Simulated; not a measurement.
A set of 12 reactions (substitution), with CCSD(T)/CBS values in kJ/mol:

| reaction | ΔE |
| --- | --- |
| `NC(F)OCF` + H₂S → `NC(F)S` + `OCF` | 24.9 |
| `OCOCO` + H₂Se → `OC[SeH]` + `OCO` | -6.2 |
| `N=C(O)CBr` + H–F → `N=C(O)F` + `CBr` | 29.9 |
| `CC(I)CI` + H–F → `FC(I)CI` + CH₄ | 58.6 |
| `CO[SiH](F)O[SiH2]Cl` + `C[NH][GaH2]` → `C[N](C)[GaH2]` + `O[SiH](F)O[SiH2]Cl` | -34.9 |
| `NB(O)C=O` + `BS` → `BSC=O` + `NBO` | 1.0 |
| `[CH3][GeH2][SH]` + `O[SiH](Cl)[GeH3]` → `CO[SiH](Cl)[GeH3]` + `[SH][GeH3]` | 98.3 |
| `NBC[SiH2]Cl` + `BO` → `BOC[SiH2]Cl` + `BN` | 124.5 |
| `O=C=NCF` + `[CH3][AlH][SH]` → `[CH3][AlH][S]CF` + `N=C=O` | -0.8 |
| `NC([TeH])[SiH2]F` + H–F → `NC(F)[TeH]` + `F[SiH3]` | 85.9 |
| `C/C=C(\O)C=O` + `N#CO` → `N#COC=O` + `C/C=C/O` | 4.7 |
| `C#[C][Zn][F]` + `C=C=N` → `C#CN=C=C` + `[F][ZnH]` | 105.9 |

Calculated with an electronic-structure code (gas phase, PBE0-D4/def2-TZVP geometries, no zero-point term in ΔE). CBS: MP2 limit from def2 TZ/QZ plus the TZ coupled-cluster correction, frozen cores. This one scheme is used for every species. Double bonds are as drawn, so ΔE can hold a change between cis and trans. DFT in def2-TZVPP. def2 core potentials past Kr. For Br, Ga, Ge, I, Se, Te outer-core shells are correlated without core-valence functions, which leaves a few kJ/mol of doubt a bond. Scalar relativity is left out up to krypton. One conformer a species, not always the lowest.

Task: Give the mean, mean absolute and largest difference (level minus CCSD(T)/CBS, kJ/mol) for: r2SCAN-D4, ωB97M-V, PBE, r2SCAN, PBE0, SCS-MP2/def2-TZVPP, CCSD/def2-TZVPP, CCSD(T)/def2-TZVPP, HF/def2-QZVPP, MP2/def2-QZVPP, SCS-MP2/def2-QZVPP, HF/CBS(def2), MP2/CBS(def2), CCSD/CBS(def2). (Best estimate.)

Result: Computed: 
```json
{"level": "r2SCAN-D4", "mean": "-7.6", "mean absolute": "9.3", "largest": "-25.5"}
{"level": "ωB97M-V", "mean": "-4.4", "mean absolute": "6.8", "largest": "-18.8"}
{"level": "PBE", "mean": "-11.3", "mean absolute": "11.9", "largest": "-31.6"}
{"level": "r2SCAN", "mean": "-8.2", "mean absolute": "9.6", "largest": "-27.2"}
{"level": "PBE0", "mean": "-7.2", "mean absolute": "8.7", "largest": "-22.8"}
{"level": "SCS-MP2/def2-TZVPP", "mean": "-1.3", "mean absolute": "3.6", "largest": "-8.0"}
{"level": "CCSD/def2-TZVPP", "mean": "-0.5", "mean absolute": "6.3", "largest": "-12.0"}
{"level": "CCSD(T)/def2-TZVPP", "mean": "-0.6", "mean absolute": "4.1", "largest": "-7.8"}
{"level": "HF/def2-QZVPP", "mean": "-7.1", "mean absolute": "19.1", "largest": "-44.4"}
{"level": "MP2/def2-QZVPP", "mean": "1.8", "mean absolute": "5.2", "largest": "11.1"}
{"level": "SCS-MP2/def2-QZVPP", "mean": "-1.0", "mean absolute": "2.0", "largest": "-4.4"}
{"level": "HF/CBS(def2)", "mean": "-7.2", "mean absolute": "19.1", "largest": "-44.5"}
{"level": "MP2/CBS(def2)", "mean": "2.2", "mean absolute": "6.6", "largest": "13.3"}
{"level": "CCSD/CBS(def2)", "mean": "0.1", "mean absolute": "2.3", "largest": "-4.7"}
```

The largest T1 diagnostic in the set is 0.018, for `N=C=O` (customary mark 0.02).

CCSD(T)/CBS is a level of theory with its own doubt, and the functionals carry their triple-zeta basis error, so these figures describe this set and don't rank the functionals.

Wall-clock times of runs on species here (2 to 13 atoms): PBE0-D4/def2-TZVPP single point (46 runs), 0.15 to 13 s each on 2 to 4 threads, plus one NVIDIA H100 GPU for 2 of the runs; B97M-V/def2-TZVPP single point (36 runs), 0.45 to 25 s each on 2 to 4 threads, plus one NVIDIA H100 GPU for one of the runs; wB97M-V/def2-TZVPP single point (46 runs), 0.55 to 45 s each on 2 to 4 threads, plus one NVIDIA H100 GPU for 2 of the runs; MP2/def2-QZVPP single point (27 runs), 4.3 to 34 s each on 2 to 4 threads, plus one NVIDIA H100 GPU for 4 of the runs; PBE0-D4/def2-TZVP relaxation (46 runs), 0.6 s to 2.6 min each on 2 to 4 threads, plus one NVIDIA H100 GPU for 4 of the runs; PBE0-D4/def2-TZVP vibrational analysis (35 runs), 1.2 s to 2.8 min each on 2 to 4 threads, plus one NVIDIA H100 GPU for one of the runs. They ran on various AMD EPYC, Arm Neoverse and Intel Xeon processors (where recorded). Some hosts and some GPUs were shared, so the times are rough. The program was a development build.
